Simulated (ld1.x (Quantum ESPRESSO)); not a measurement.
**iodine (I) TM: all-electron and pseudo phase curves**

ld1.x (Quantum ESPRESSO) 7.5 input, shortened:

```
&input
   title='I', zed=53., rel=1, dft='PZ', iswitch=3,
   config='[Kr] 4d10 5s2 5p2'
 /
 &inputp
   pseudotype=2, tm=.true., lloc=2,
   nlcc=.true.
 /
3
4S  1  0   2.00   0.00  0.85  0.85  0.0
4P  2  1   6.00   0.00  1.25  1.25  0.0
4D  3  2  10.00   0.00  1.50  1.50  0.0
 &test
   configts(1)='4s2 4p6 4d10 5s2 5p2'
 /
```

Occupied shells without a wave of their own: 5p, 5s. They enter only through the test configuration that unscreens the potential, and ld1.x also counts them in the model core charge.

The phase is arctan(r·u′/u) with u = r·R(r), unwrapped; energies in Ry, scanned from -18 to 5 Ry. A pole is an energy at which the radial function vanishes at the test radius. The pseudo phase is shifted by a multiple of π to meet the all-electron one at the reference energy, and phase errors are pseudo minus all-electron; the curves can meet again beyond the range given. Levels narrower than the energy grid can be missing from the lists of poles.

| channel | radius (bohr) | reference energy (Ry) | poles, all-electron | poles, pseudo | unbroken range about the reference energy with phases within 0.05 rad | phase error 1 Ry above the reference energy (rad) |
| --- | --- | --- | --- | --- | --- | --- |
| s | 1.65 | -15.62 | -15.49, 4.04 | -15.49, 2.88 | below -3.4 | +0.001 |
| p | 1.65 | -11.73 | -11.49 | -11.49 | below -2.1 | +0.001 |
| d | 1.65 | -6.06 | -5.41 | -5.41 | below 0.2 | +0.002 |

The potential misses its own reference levels by up to 0.3 eV. ld1.x takes every shell without a wave as core, so the model core holds the 5p, 5s electrons as well and exchange and correlation see them twice. This cancels in the reference configuration, but the file is broken for other ones, and its errors say nothing about a proper core correction.

Phases in the s channel:

```json
{"E (Ry)": "-18.00", "all-electron": "1.381", "pseudo": "1.381"}
{"E (Ry)": "-17.04", "all-electron": "1.358", "pseudo": "1.359"}
{"E (Ry)": "-16.08", "all-electron": "1.251", "pseudo": "1.251"}
{"E (Ry)": "-15.12", "all-electron": "-1.689", "pseudo": "-1.688"}
{"E (Ry)": "-14.16", "all-electron": "-1.745", "pseudo": "-1.744"}
{"E (Ry)": "-13.20", "all-electron": "-1.768", "pseudo": "-1.767"}
{"E (Ry)": "-12.24", "all-electron": "-1.787", "pseudo": "-1.786"}
{"E (Ry)": "-11.28", "all-electron": "-1.807", "pseudo": "-1.806"}
{"E (Ry)": "-10.32", "all-electron": "-1.830", "pseudo": "-1.829"}
{"E (Ry)": "-9.36", "all-electron": "-1.859", "pseudo": "-1.857"}
{"E (Ry)": "-8.40", "all-electron": "-1.897", "pseudo": "-1.894"}
{"E (Ry)": "-7.44", "all-electron": "-1.949", "pseudo": "-1.946"}
{"E (Ry)": "-6.48", "all-electron": "-2.028", "pseudo": "-2.024"}
{"E (Ry)": "-5.52", "all-electron": "-2.160", "pseudo": "-2.157"}
{"E (Ry)": "-4.56", "all-electron": "-2.418", "pseudo": "-2.421"}
{"E (Ry)": "-3.60", "all-electron": "-2.974", "pseudo": "-3.010"}
{"E (Ry)": "-2.64", "all-electron": "-3.744", "pseudo": "-3.809"}
{"E (Ry)": "-1.68", "all-electron": "-4.196", "pseudo": "-4.246"}
{"E (Ry)": "-0.72", "all-electron": "-4.407", "pseudo": "-4.447"}
{"E (Ry)": "0.24", "all-electron": "-4.522", "pseudo": "-4.558"}
{"E (Ry)": "1.20", "all-electron": "-4.594", "pseudo": "-4.628"}
{"E (Ry)": "2.16", "all-electron": "-4.644", "pseudo": "-4.680"}
{"E (Ry)": "3.12", "all-electron": "-4.682", "pseudo": "-4.722"}
{"E (Ry)": "4.08", "all-electron": "-4.713", "pseudo": "-4.760"}
```

Timing: the run behind this needed 2.2 s of wall time on one thread (processor not recorded).
